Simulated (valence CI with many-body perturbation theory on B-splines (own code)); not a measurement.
## Which ion has this spectrum?

A relativistic CI+MBPT calculation for an atom or ion with 5 electrons gives these levels (eV):

| J | Parity | E | g |
| --- | --- | --- | --- |
| 1/2 | odd | 0 | 0.52 |
| 1/2 | even | 504 | 1.88 |
| 3/2 | odd | 11445 | 1.25 |
| 3/2 | even | 11758 | 1.56 |
| 5/2 | even | 11792 | 1.23 |
| 3/2 | even | 11946 | 0.92 |
| 1/2 | even | 11952 | 1.27 |
| 3/2 | odd | 12452 | 1.25 |
| 5/2 | even | 23239 | 1.37 |
| 1/2 | even | 23446 | 1.86 |
| 3/2 | even | 23449 | 1.12 |
| 3/2 | odd | 23791 | 1.39 |
| 5/2 | odd | 23801 | 1.10 |
| 1/2 | odd | 23920 | 0.52 |

The energies are calculated, and their last digits are not significant.

**Question.** Which is it?
A. Fl109+
B. Cn107+
C. Mc110+
D. Ds105+

**Answer.** B. Cn107+, ground level (2s^2 2p1/2) J=1/2.

Time and hardware: the calculation behind this took 3.2 min of wall time on one thread of Intel Xeon Platinum 8259CL (Skylake/Cascade Lake). The host was shared with other jobs.
